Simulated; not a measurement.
Cost and result up the ladder for Cu(C2H4)(SH) (C₂H₅CuS) (9 atoms). Charge 0, multiplicity 1. Geometry: PBE0-D4/def2-SVP.

```xyz
9

Cu   -0.405   -0.490   -0.576
C     0.258    1.220    0.342
C     0.170    0.209    1.265
H     1.206    1.463   -0.149
H    -0.554    1.943    0.210
H    -0.715    0.090    1.899
H     1.045   -0.390    1.539
S    -1.124   -1.814   -2.097
H     0.119   -2.232   -2.432
```

The program on 4 threads of Arm Neoverse V1 on a shared host. Times are rough, and most runs start from the orbitals of an earlier one. CAM-B3LYP-D4/def2-TZVP serves as the yardstick here, not as an exact answer. Differences are given only for rows in sets of like size (and for xTB, whose basis is part of the method), since another set adds its own error. Binding counts from free atoms at the same level (Cu doublet, C triplet, H doublet, S triplet; other spins of the atoms weren't run), without zero-point energy or a counterpoise term.

The 6-31G sets use Cartesian d functions. B3LYP takes the VWN-RPA correlation. Correlated methods freeze 16 core orbitals.

Correlated methods converge slowly with the basis.

```csv
level,functions,binding energy per atom (eV),difference from CAM-B3LYP-D4/def2-TZVP (eV),remarks
HF/6-31G,70,2.57,–,–
BLYP-D4/def2-TZVP,174,3.61,0.00,–
B97M-V/def2-TZVP,174,3.64,0.04,–
PBE-D4/def2-TZVP,174,3.71,0.10,–
B3LYP-D4/def2-TZVP,174,3.59,-0.01,–
HF/def2-TZVP,174,2.55,-1.05,–
CAM-B3LYP-D4/def2-TZVP,174,3.60,0.00,–
MP2/def2-TZVP,174,3.54,-0.06,test for broken spin undecided
CCSD(T)/def2-TZVPP,238,3.53,-0.07,–
PBE-D4/def2-SVP,102,3.77,–,–
PBE0-D4/def2-SVP,102,3.66,–,–
PBE0-D4/def2-TZVP (with forces),174,3.62,0.01,–
B3LYP-D4/6-31G,70,3.65,–,–
BHLYP-D4/def2-TZVP,174,3.47,-0.14,–
```

Question: Estimate how long each takes.

Answer: HF/6-31G 0.4 s; PBE-D4/def2-SVP 1 s; B3LYP-D4/6-31G 1 s; PBE0-D4/def2-SVP 1.4 s; HF/def2-TZVP 1.4 s; BLYP-D4/def2-TZVP 1.7 s; PBE-D4/def2-TZVP 1.8 s; MP2/def2-TZVP 1.9 s; B3LYP-D4/def2-TZVP 2.5 s; BHLYP-D4/def2-TZVP 2.6 s; CAM-B3LYP-D4/def2-TZVP 2.9 s; PBE0-D4/def2-TZVP (with forces) 3.5 s; B97M-V/def2-TZVP 8 s; CCSD(T)/def2-TZVPP 7.3 min. On shared hardware such times vary by a factor of up to 3.
